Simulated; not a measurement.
```yaml
crystal:
  periodic: [false, false, false]
  atoms:
    - {symbol: C, position_ang: [-2.407036, 2.149475, 1.578785]}
    - {symbol: C, position_ang: [-1.178828, 2.182779, 0.736585]}
    - {symbol: C, position_ang: [0.154937, 2.212001, 1.212546]}
    - {symbol: C, position_ang: [1.027211, 2.253669, 0.110107]}
    - {symbol: C, position_ang: [0.242912, 2.224424, -1.065249]}
    - {symbol: C, position_ang: [-1.112145, 2.193014, -0.670180]}
    - {symbol: Zr, position_ang: [-0.049849, -0.027231, 0.012251]}
    - {symbol: O, position_ang: [-1.470047, -0.729222, -1.205523]}
    - {symbol: O, position_ang: [-0.780922, -0.508776, 1.808457]}
    - {symbol: C, position_ang: [2.224956, -0.464580, -0.991032]}
    - {symbol: C, position_ang: [2.307776, -0.818949, 0.374680]}
    - {symbol: C, position_ang: [1.513248, -1.970644, 0.562882]}
    - {symbol: C, position_ang: [0.921787, -2.324597, -0.665349]}
    - {symbol: C, position_ang: [0.007105, -3.471041, -0.926144]}
    - {symbol: C, position_ang: [1.363048, -1.378742, -1.622914]}
    - {symbol: H, position_ang: [-3.297053, 1.974275, 0.971470]}
    - {symbol: H, position_ang: [-2.544135, 3.099474, 2.103121]}
    - {symbol: H, position_ang: [-2.336424, 1.353006, 2.322685]}
    - {symbol: H, position_ang: [0.445172, 2.175804, 2.252628]}
    - {symbol: H, position_ang: [2.105224, 2.292829, 0.155525]}
    - {symbol: H, position_ang: [0.609716, 2.238465, -2.081332]}
    - {symbol: H, position_ang: [-1.960700, 2.168243, -1.339032]}
    - {symbol: H, position_ang: [-2.329143, -0.318052, -1.296299]}
    - {symbol: H, position_ang: [-0.807245, -1.406925, 2.137065]}
    - {symbol: H, position_ang: [2.727179, 0.365267, -1.465210]}
    - {symbol: H, position_ang: [2.884564, -0.312192, 1.134729]}
    - {symbol: H, position_ang: [1.371537, -2.489215, 1.500441]}
    - {symbol: H, position_ang: [0.499378, -4.227922, -1.543425]}
    - {symbol: H, position_ang: [-0.889466, -3.130871, -1.448803]}
    - {symbol: H, position_ang: [-0.299521, -3.950778, 0.005255]}
    - {symbol: H, position_ang: [1.056784, -1.352997, -2.658690]}
basis:
  gaussian: {orbitals: def2-mTZVP}
total_charge: 3
magnetization: {spin_polarized: true, initial_magnetization: 1}
hamiltonian: {xc: {name: r2SCAN50}}
```

```sh
$ dft run in.yaml --threads 11 --pin off --events-out ev --progress --plain --max-ram 110592MiB --backend cuda --devices 0, --max-vram 75GiB
```

Output, abridged:

```
Functional definition: r2SCAN50
4152 factors; their error is unknown
mean field evaluation 1: about -18003.7759 eV, gradient 9.0e1 eV
mean field evaluation 2: about -17959.3640 eV, gradient 1.3e2 eV
mean field evaluation 4: about -18036.0700 eV, gradient 9.9e0 eV
mean field evaluation 8: about -18036.9532 eV, gradient 1.5e0 eV
mean field evaluation 16: about -18037.4735 eV, gradient 5.1e-1 eV
mean field evaluation 64: about -18037.4693 eV, gradient 4.6e-3 eV
mean field evaluation 128: about -18037.4695 eV, gradient 2.7e-4 eV
mean field -18037.47701189 eV, -662.8650539460 hartree, gradient 5.4e-6 eV, S^2 1.773570; 10 other end points of the search recorded, 0 dependent functions left out
reference -18037.47702777 eV, -662.8650545295 hartree; 57, 56 occupied and 300, 301 virtual orbitals, 4152 factors
Total energy: -18037.47702777 eV, -662.8650545295 hartree
```

(1) Something in this input is off. What?

Results:

(1) The charge is far from anything that the molecule holds. The calculation finished and met its thresholds. The result belongs to that input, not to the molecule as meant.
